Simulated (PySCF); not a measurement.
Ga(H)2(OH)(SH2) (GaH₅OS), SMILES S.[GaH2][OH] (of its parts, which are bonded in the computed structure), neutral, multiplicity 1. Atoms are numbered in the order given.

```xyz
8

Ga     0.7024     0.5345     0.0376
H      1.0682     0.8361     1.5356
H      1.6230    -0.0530    -1.0841
O     -0.7794     1.3698    -0.6367
H     -1.1847     1.9957    -0.0233
S     -0.9224    -1.7118     0.2918
H     -1.7112    -0.7397    -0.2363
H     -0.5751    -2.1768    -0.9303
```

The structure is a stationary point at B3LYP-D3(BJ)/def2-SVP.

Level of theory: B3LYP-D3(BJ)/def2-SVP (PySCF).

Frequencies are harmonic and unscaled.

Question: Estimate the vibrational spectrum. (Estimate from the structure and the level; the computed values follow.)

Answer: 
```csv
mode,ν (cm⁻¹),IR (km/mol),Raman (Å⁴/amu),depolarisation,moving atoms (share of kinetic energy)
1,109,26.9,2.5,0.66,"O 61 %, S 18 %, H 14 %"
2,124,16.0,0.3,0.31,"S 60 %, Ga 34 %"
3,171,19.8,0.7,0.72,H 92 %
4,294,37.7,3.4,0.75,H 97 %
5,353,21.9,1.9,0.75,H 94 %
6,389,78.8,20.1,0.62,H 90 %
7,475,34.9,16.1,0.74,H 95 %
8,496,52.2,9.7,0.73,H 92 %
9,639,159.6,12.7,0.09,"O 55 %, H 29 %, Ga 16 %"
10,656,146.1,7.0,0.75,"H 72 %, O 21 %"
11,739,92.4,13.7,0.71,H 96 %
12,814,103.5,3.6,0.75,"H 89 %, O 9 %"
13,1202,0.2,16.1,0.75,H 97 %
14,1949,165.4,160.2,0.16,H 99 %
15,1974,162.7,125.8,0.19,H 99 %
16,2621,28.0,89.0,0.11,H 97 %
17,2688,3.2,91.4,0.39,H 97 %
18,3846,40.3,106.6,0.27,H 94 %
```
